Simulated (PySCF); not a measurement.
# Electric field gradients and quadrupole coupling constants

Species: C6H7NO2.
Structure used (GFN2-xTB), in Å, numbered top down from 1:
```
atom  x, y, z in Å
C1     2.797    0.535    0.206
O2     1.862   -0.522    0.092
C3     0.569   -0.164    0.028
C4    -0.379   -1.186   -0.084
C5    -1.715   -0.833   -0.153
O6    -2.704   -1.749   -0.264
C7    -2.056    0.523   -0.107
C8    -1.037    1.440    0.006
N9     0.249    1.119    0.073
H10    3.776    0.063    0.247
H11    2.614    1.115    1.112
H12    2.731    1.202   -0.656
H13   -0.051   -2.214   -0.115
H14   -2.331   -2.639   -0.284
H15   -3.090    0.817   -0.159
H16   -1.244    2.501    0.047
```

Field gradients from the PBE0/pcSseg-1 density (PySCF, non-relativistic), principal values in atomic units, ordered |Vxx| ≤ |Vyy| ≤ |Vzz|:

| atom | Vxx | Vyy | Vzz |
| --- | --- | --- | --- |
| O2 | -0.3689 | -1.4940 | 1.8629 |
| O6 | -0.1899 | -1.5750 | 1.7649 |
| N9 | 0.4588 | 0.4860 | -0.9448 |

Task: Find the asymmetry η = (Vxx − Vyy)/Vzz and the couplings χ = eQV/h (234.96 MHz × Q in barn × V in au), with Q(17O) = −0.0256 b, Q(14N) = 0.02044 b.

Result: 
```csv
atom,environment,nucleus,η,χzz (MHz),χxx (MHz),χyy (MHz)
O2,aryl ether oxygen,17O,0.60,-11.21,2.22,8.99
O6,phenol-type oxygen,17O,0.78,-10.62,1.14,9.47
N9,pyridine-type nitrogen,14N,0.03,-4.538,2.204,2.334
```

The gradient is axial or nearly so (η below 0.05) at N9. The tensor is traceless: Vxx + Vyy + Vzz = 0.

Task: What is Vzz at O6 in SI units (1 au = 9.71736 × 10²¹ V/m²)?

Result: 1.7649 au = 17.150 × 10²¹ V/m².

Task: And the gradient at the other heavy atoms, for which no coupling is worked out here?

Result: 
```csv
atom,environment,Vzz (au),η
C1,methoxy carbon,0.466,0.02
C3,aromatic carbon bearing oxygen,-0.310,0.50
C4,aromatic CH carbon,0.086,0.45
C5,aromatic carbon bearing oxygen,-0.427,0.31
C7,aromatic CH carbon,0.168,0.52
C8,aromatic CH next to a ring nitrogen,0.348,0.48
```

Task: What couplings would deuterons (Q(2H) = 0.00286 b) have in place of the hydrogens, at this geometry?

Result: 
```
atom  bonded to  bond length (Å)  Vzz (au)     η  χzz (kHz)
 H10         C1            1.088    0.3062  0.08        206
 H11         C1            1.092    0.2964  0.10        199
 H12         C1            1.092    0.2964  0.10        199
 H13         C4            1.079    0.3317  0.11        223
 H14         O6            0.966    0.4508  0.13        303
 H15         C7            1.076    0.3357  0.08        226
 H16         C8            1.081    0.3209  0.06        216
```

The structure is a single GFN2-xTB conformer in the gas phase; no vibrational or solvent corrections. GFN2-xTB bond lengths can be off by several hundredths of an ångström, more for odd bonds, and the gradients follow them. With a basis this small, the couplings can be 20 % off.

The PBE0/pcSseg-1 NMR shielding run behind this (16 atoms in its input) needed 28 s of wall time on one thread of Arm Neoverse V1, with a peak memory of 0.83 GiB. The host was shared with other jobs.
